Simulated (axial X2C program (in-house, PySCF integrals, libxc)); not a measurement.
**SgSi along the bond: r2SCAN0, without spin–orbit coupling**

All values were computed with an axial X2C code built on PySCF integrals. Spin-free means the one-electron spin-free X2C Hamiltonian. Basis: Sg dyall-v2z [12s14p10d8f], Si dyall-v2z [7s7p1d] (cores contracted in-house); Gaussian nuclei, density fitting, unrestricted open shells. Masses: Sg 269 u (mass number), Si 27.977 u.

State: M_S = 1, Λ = 2 (beyond evenly filled blocks: σα, δ+α). Dipoles are positive if Si is the positive end.

```json
{"R (Å)": "2.091", "μ (D)": "-2.423", "HOMO (eV)": "-6.10", "LUMO (eV)": "-3.45", "⟨S²⟩": "2.036"}
{"R (Å)": "2.160", "μ (D)": "-2.478", "HOMO (eV)": "-6.07", "LUMO (eV)": "-3.47", "⟨S²⟩": "2.060"}
{"R (Å)": "2.229", "μ (D)": "-2.522", "HOMO (eV)": "-5.91", "LUMO (eV)": "-3.50", "⟨S²⟩": "2.123"}
{"R (Å)": "2.298", "μ (D)": "-2.565", "HOMO (eV)": "-5.80", "LUMO (eV)": "-3.56", "⟨S²⟩": "2.261"}
{"R (Å)": "2.378", "μ (D)": "-2.604", "HOMO (eV)": "-5.71", "LUMO (eV)": "-3.64", "⟨S²⟩": "2.485"}
{"R (Å)": "2.459", "μ (D)": "-2.629", "HOMO (eV)": "-5.65", "LUMO (eV)": "-3.71", "⟨S²⟩": "2.713"}
{"R (Å)": "2.562", "μ (D)": "-2.649", "HOMO (eV)": "-5.58", "LUMO (eV)": "-3.80", "⟨S²⟩": "2.971"}
```

(1) The minimum lies at 2.261 Å. What is the dipole moment there, and its slope?

Occupations by symmetry block were frozen at the best pattern of an incomplete PBE0 search. PBE0 can misorder states that lie within some tenths of an eV, so this need not be the ground state of the molecule. The nearest other spin-free determinant of the search, M_S = 2, Λ = 1, lies 0.07 eV up at the distance of the search. Without a current term, density functionals place determinants with orbital angular momentum somewhat too high. The determinant is spin-polarised beyond a pure state at some levels (its spin-free form has ⟨S²⟩ too high), which makes Re and μ there less reliable.

## Answers

(1) At r2SCAN0, spin-free, with the sign and origin stated: μ = -2.54 D, dμ/dR = -0.63 D/Å.

Time and hardware: the run behind this (2 atoms in its input) took 18 s (wall time) on one thread (processor not recorded).
